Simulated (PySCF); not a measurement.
# Th(IV) with different ligands

Computed with PySCF 2.14.0, PBE0, def2-SVP on the ligands, density fitting, scalar-relativistic core potentials, no spin-orbit coupling, vacuum. The metal has Stuttgart RSC 1997 with ECP60. Each complex is relaxed within the symmetry of a template of the same shape. Distances are means of the shortest metal–ligand contacts, charges and spins Mulliken's.

| complex | point group | M–first ligand (Å) | charge on M (e) | HOMO–LUMO gap (eV) | strongest infrared band, degenerate modes summed (cm⁻¹) | unstable modes (below −25 cm⁻¹) |
| --- | --- | --- | --- | --- | --- | --- |
| [ThO(OH)]+ | Cs | 1.823 | 1.62 | 6.00 | – | 0 |
| [ThOCl]+ | Cs | 1.808 | 1.47 | 5.88 | 958 | 0 |

Task: What does the calculation give for [ThSF]+?

Result: point group: Cs, M–first ligand (Å): 2.330, charge on M (e): 1.35, HOMO–LUMO gap (eV): 4.23, strongest infrared band, degenerate modes summed (cm⁻¹): 637, unstable modes (below −25 cm⁻¹): 0.
```xyz
3

Th   -0.1373    0.0000   -0.4032
S     1.7867    0.0000    0.9109
F    -1.7474    0.0000    0.8208
```

One start shape was tried for each, so a minimum needn't be the lowest isomer.

Timing: 9 timed runs behind this (inputs of 3 to 4 atoms) needed 12 to 77 s of wall time each (median 38 s), on 2 threads of Arm Neoverse V1 or Intel Xeon 6975P-C (Granite Rapids). The hosts were shared, so the times are rough.
